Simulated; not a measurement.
Program: an electronic-structure code.

The input (input.yaml):

```yaml
crystal:
  periodic: [false, false, false]
  atoms:
    - { symbol: C, position_ang: [0.861974, -1.689622, 0.232141] }
    - { symbol: C, position_ang: [0.341016, -0.221303, 0.219822] }
    - { symbol: Si, position_ang: [1.22912, 0.808646, -1.113798] }
    - { symbol: "N", position_ang: [-1.17629, -0.251818, -0.063042] }
    - { symbol: C, position_ang: [-1.804743, 1.022104, 0.502716] }
    - { symbol: F, position_ang: [-1.481924, 1.278987, 1.85738] }
    - { symbol: H, position_ang: [0.672064, -2.183269, -0.739572] }
    - { symbol: H, position_ang: [1.950076, -1.717349, 0.431716] }
    - { symbol: H, position_ang: [0.354243, -2.278877, 1.021417] }
    - { symbol: H, position_ang: [0.532377, 0.222757, 1.228453] }
    - { symbol: H, position_ang: [1.042942, 0.197802, -2.419783] }
    - { symbol: H, position_ang: [2.650887, 0.848759, -0.806025] }
    - { symbol: H, position_ang: [0.723827, 2.17225, -1.143628] }
    - { symbol: H, position_ang: [-1.539146, -1.014652, 0.600657] }
    - { symbol: H, position_ang: [-1.460254, 1.877744, -0.143919] }
    - { symbol: H, position_ang: [-2.918867, 0.905342, 0.379865] }
magnetization:
  spin_polarized: true
basis:
  gaussian: { orbitals: STO-3G }
hamiltonian:
  xc: pbe
  dispersion: d4
md:
  timestep: 0.5
  n_steps: 25
  ensemble: npt_langevin
  temperature: 500.0
  initial_velocities: maxwell_boltzmann
  seed: 370679
  pressure: 1.0
```

Command:

```bash
$ dft run input.yaml --threads 1 --pin off --max-ram 2048MiB --backend cpu --events-out ev --progress --plain --runs-dir out
```

Q: What does the program answer?

A: The input was rejected before any iteration.

```
Error: invalid value for `basis.gaussian`: such a run doesn't read md.pressure; remove what it names
```

Time and hardware: the PBE-D4/STO-3G dynamics run behind this (16 atoms in its input) lasted 0.02 s of wall time on one thread of Intel Xeon 6975P-C (Granite Rapids). The host was shared with other jobs. The program was a development build.
